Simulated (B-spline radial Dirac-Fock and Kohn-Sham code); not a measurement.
**The He-like isoelectronic sequence (2 electrons), Z = 103 to 110**

These are calculated numbers from a radial finite-basis atomic code; the model is ΔSCF Dirac-Fock with Breit, self-energy and vacuum polarisation, finite nucleus, configuration average. Binding energies in eV, tabulated ground configurations (1s2 throughout). Correlation and solid-state effects are left out.

| ion | outermost level | NIST ionisation energy |
| --- | --- | --- |
| Lr¹⁰¹⁺ | 170111.6 (1s) | 170116 ± 8 |
| Rf¹⁰²⁺ | 174264.6 (1s) | 174265 ± 9 |
| Db¹⁰³⁺ | 178505.6 (1s) | 178505 ± 10 |
| Sg¹⁰⁴⁺ | 182837.1 (1s) | 182833 ± 11 |
| Bh¹⁰⁵⁺ | ? | ? |
| Hs¹⁰⁶⁺ | 191787.3 (1s) | 191784 ± 12 |
| Mt¹⁰⁷⁺ | 196399.0 (1s) | 196392 ± 14 |
| Ds¹⁰⁸⁺ | 201116.8 (1s) | 201112 ± 15 |

Task: Fill in the row of Bh¹⁰⁵⁺.

Result: outermost 187262.2 (1s), NIST 187260 ± 12 eV.

NIST's values are for the lowest levels; a dash marks a value that is missing or belongs to another shell. Their kind here: theoretical.
